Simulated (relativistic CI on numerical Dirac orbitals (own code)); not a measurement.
Radial Dirac CI calculation of La.

Command:

```sh
python run_levels.py task.json out
```

Input:

```
atom La  Z=57  charge=0  electrons=57
nucleus A=139  rms_radius_fm=4.8550
hamiltonian dirac-coulomb  breit=on  qed=on  c_scale=1
orbitals kli  potential=per-configuration
slater_scale 1
correlation none
mixing on
grid step=0.0125 r_max=259.4
scf mixing=0.4 start=green max_iterations=150 tolerance=2e-08 node_fill=0.5
configurations
  [Xe] 5d 6s2
  [Xe] 5d2 6s
  [Xe] 5d3
end
```

Output:

```
SCF 1: [Xe] 5d 6s2
 iter      energy (Ha)   residual   last orbital (Ha)
    1     -8491.220430   8.61e-01     -0.14136
    2     -8493.172758   4.61e-01     -0.18446
    3     -8493.534924   1.27e-01     -0.21183
    4     -8493.532645   4.02e-02     -0.22202
    5     -8493.532917   2.60e-03     -0.22954
    6     -8493.532488   1.53e-03     -0.23072
    7     -8493.533441   4.54e-04     -0.23177
    8     -8493.533459   7.61e-05     -0.23194
    9     -8493.533431   1.55e-05     -0.23192
   10     -8493.533428   1.84e-05     -0.23192
   11     -8493.533425   5.66e-07     -0.23192
   12     -8493.533424   1.59e-07     -0.23192
   13     -8493.533424   8.08e-08     -0.23192
   14     -8493.533424   3.14e-08     -0.23192
   15     -8493.533424   1.12e-08     -0.23192
SCF 2: [Xe] 5d2 6s
 iter      energy (Ha)   residual   last orbital (Ha)
    1     -8491.121550   8.59e-01     -0.14136
    2     -8493.172811   4.65e-01     -0.19380
    3     -8493.508571   1.75e-01     -0.19577
    4     -8493.502071   2.74e-02     -0.19725
    5     -8493.511212   4.70e-03     -0.19761
    6     -8493.511540   1.63e-03     -0.19803
    7     -8493.511682   1.54e-04     -0.19830
    8     -8493.511747   2.47e-05     -0.19836
    9     -8493.511723   1.05e-05     -0.19836
   10     -8493.511730   1.66e-07     -0.19837
   11     -8493.511730   6.31e-08     -0.19837
   12     -8493.511730   2.20e-09     -0.19837
SCF 3: [Xe] 5d3
 iter      energy (Ha)   residual   last orbital (Ha)
    1     -8491.005884   8.58e-01     -0.06543
    2     -8493.138273   4.69e-01     -0.15286
    3     -8493.439702   2.23e-01     -0.13074
    4     -8493.450299   3.30e-02     -0.12204
    5     -8493.459887   7.47e-03     -0.12065
    6     -8493.460236   1.28e-03     -0.11976
    7     -8493.460607   3.48e-04     -0.12043
    8     -8493.460480   1.04e-04     -0.12022
    9     -8493.460522   1.11e-05     -0.12024
   10     -8493.460522   6.65e-06     -0.12025
   11     -8493.460524   9.89e-08     -0.12025
   12     -8493.460524   4.17e-09     -0.12025
orbital energies (Ha): 4d3/2 -3.7957  4d5/2 -3.6910  5s -1.4578  5p1/2 -0.9290  5p3/2 -0.8435  5d3/2 -0.1986  5d5/2 -0.1930  6s -0.2319
configuration averages (Ha): Dirac-Coulomb, Breit, QED
  5d 6s2                       -8493.533424    6.929634    4.635317
  5d2 6s                       -8493.511730    6.929339    4.635078
  5d3                          -8493.460524    6.929099    4.634874
levels: no., configuration, term, J, E (cm-1), weight
   1 5d 6s2                 2D   3/2              0.0  0.71
   2 5d 6s2                 2D   5/2            977.0  0.67
   3 5d2 6s                 4F   3/2           2124.8  0.98
   4 5d2 6s                 4F   5/2           2479.2  0.98
   5 5d2 6s                 4F   7/2           2960.7  1.00
   6 5d2 6s                 4F   9/2           3621.6  1.00
   7 5d2 6s                 4P   1/2           8137.3  1.00
   8 5d2 6s                 4P   3/2           8345.4  0.99
   9 5d2 6s                 4P   5/2           8633.7  0.98
  10 5d2 6s                 2P   1/2          10148.2  0.58
  11 5d2 6s                 2P   3/2          10406.0  0.53
  12 5d2 6s                 2F   5/2          10528.1  0.87
  13 5d2 6s                 2F   7/2          11329.9  0.57
  14 5d2 6s                 2G   9/2          11753.4  0.82
lowest total energy -8481.991490 Ha
end: converged
```

Against the reference input this run has: node fill of the KLI weights 0.5. The reference run ends at -8482.045501 Ha with Breit and QED terms.

With so few configurations and no correlation, terms lie too far apart (by 10 to 50 % or more near neutrality), their order can be wrong, and levels of other configurations are missing.
